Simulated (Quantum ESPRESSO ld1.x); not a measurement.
Values are calculated unless marked as measured or tabulated.
Question: The aim is neutral mendelevium in [Rn] 5f13 7s2. This ld1.x (Quantum ESPRESSO 7.5) run was made with `OMP_NUM_THREADS=1 ld1.x < ld1.in > ld1.out`. Can the result be used? Name any fault.

```
 &input
    zed=101.0,
    iswitch=1,
    rel=1,
    lsd=1,
    dft='PW',
    config='[Rn] 5f13 7s2',
    verbosity='high',
    noscf=.true.,
    prefix='ld1',
    max_out_wfc=37,
    file_charge='ld1.rho',
 /
```

Output (excerpt):

```
     Program LD1 v.7.5 starts

 %%%%%%%%%%%%%%%%%%%%%%%%%%%%%%%%%%%%%%%%%%%%%%%%%%%%%%%%%%%%%%%%%%%%%%%%%%%%%%
     Error in routine ld1_readin (1):
     hydrogenic levels available only with lsd=0
 %%%%%%%%%%%%%%%%%%%%%%%%%%%%%%%%%%%%%%%%%%%%%%%%%%%%%%%%%%%%%%%%%%%%%%%%%%%%%%

     stopping ...
```

Answer: No (refused). The line at issue: noscf=.true.. The program stops in ld1_readin with "hydrogenic levels available only with lsd=0": noscf gives hydrogenic levels and needs lsd = 0. The sound input gives -35636.815 hartree.
